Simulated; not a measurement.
Basis-set extrapolation for CH5ClFNSi2 (PBE0-D4/def2-TZVP geometry, frozen core, the Gaussian-basis code of the program). Multiplicity 1, RHF reference.

```tsv
	def2-TZVPP	def2-QZVPP
HF	-1232.191466	-1232.231701
MP2 correlation	-1.050528	-1.139113
CCSD(T) correlation	-1.147579	not run
```

Energies in hartree. Use E(X) = E(∞) + A·exp(−7.88·√X) for Hartree–Fock and E(X) = E(∞) + B·X^(−2.97) for correlation, with X = 3 and 4, and add CCSD(T) minus MP2 of the smaller set to the MP2 limit.

**Question.** What is the CCSD(T) energy at the basis-set limit?

**Answer.** HF limit: -1232.231701 + (-0.040235) × 0.13774 = -1232.23724. MP2 limit: -1.139113 + (-0.088585) × 0.74074 = -1.20473. Higher-order term: -1.147579 − (-1.050528) = -0.09705. Total: -1233.53902 hartree, 525.0 kJ/mol below CCSD(T)/def2-TZVPP.

Wall-clock times of runs on this molecule (11 atoms): PBE0-D4/def2-TZVPP single point, 2.8 s; CCSD(T)/def2-TZVPP single point, 2.4 min. They ran on 4 threads of Intel Xeon Platinum 8581C. The hosts were shared with other jobs. The program was a development build.
